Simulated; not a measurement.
Values are calculated unless marked as measured or tabulated.
All-electron atom: neutral darmstadtium in [Rn] 5f14 6d9 7s1 (a chosen configuration; the ground configuration is not known).

Code: a radial shooting solver on a logarithmic mesh with Libxc functionals. Model: scalar-relativistic Kohn-Sham, PBEsol, spin-unpolarised, spherical densities, finite nucleus; Fermi nuclear charge, rms radius 6.05 fm (estimated from 0.836 A^(1/3) + 0.57 fm).

Energy parts (eV):
total: -1215379.33
kinetic: 1583226.02
electron-nucleus: -3216943.28
Hartree: 436010.78
exchange-correlation: -17672.86

Orbitals (lengths in bohr, moments of r in powers of bohr):
\begin{tabular}{lrrrr}
orbital & occ. & eigenvalue (eV) & <1/r> & <r^4> \\ \hline
1s & 2 & -182861.6 & 178.4 & 6.996e-08 \\
2s & 2 & -36886.67 & 42.15 & 8.625e-06 \\
2p & 6 & -28084.66 & 30.60 & 0.00001010 \\
3s & 2 & -9828.990 & 15.09 & 0.0003062 \\
3p & 6 & -7474.042 & 11.96 & 0.0004422 \\
3d & 10 & -5985.567 & 10.80 & 0.0003551 \\
4s & 2 & -2770.991 & 6.606 & 0.005741 \\
4p & 6 & -2008.316 & 5.422 & 0.009144 \\
4d & 10 & -1441.777 & 4.857 & 0.01113 \\
4f & 14 & -907.4939 & 4.502 & 0.01027 \\
5s & 2 & -699.5323 & 3.122 & 0.08445 \\
5p & 6 & -446.9931 & 2.568 & 0.1527 \\
5d & 10 & -242.7578 & 2.187 & 0.2674 \\
6s & 2 & -118.1529 & 1.397 & 1.579 \\
5f & 14 & -55.6711 & 1.730 & 0.7533 \\
6p & 6 & -52.7408 & 1.067 & 4.239 \\
7s & 1 & -8.0124 & 0.4796 & 101.9 \\
6d & 9 & -5.7411 & 0.6739 & 39.47 \\
\end{tabular}

The highest occupied level is 6d at -5.741 eV. Summed over all electrons, <r^2> = 79.41 bohr^2, which gives a Langevin (diamagnetic) susceptibility term of -62.9 x 10^-6 cm^3/mol.

The calculation behind this took 0.2 s of wall time on one thread (processor not recorded).
